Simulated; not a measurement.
Harmonic frequencies (cm⁻¹) at PBE0-D4/def2-TZVP from the program: 91, 118, 262, 319, 424, 608, 636, 810, 998, 1035, 1052, 1069, 1168, 1247, 1324, 1394, 1458, 1465, 1877, 2600, 2705, 3071, 3140, 3192.

Which molecule is it?
A. `BC(=O)OC`
B. `BOC(C)=O`
C. `BOC1CO1`
D. `CBOC=O`

B.

Wall-clock times of runs on species here: PBE0-D4/def2-TZVP vibrational analysis (4 runs), 94 s to 2.9 min each. They ran on 2 to 4 threads of various Arm Neoverse and Intel Xeon processors. Shared hosts; development build.
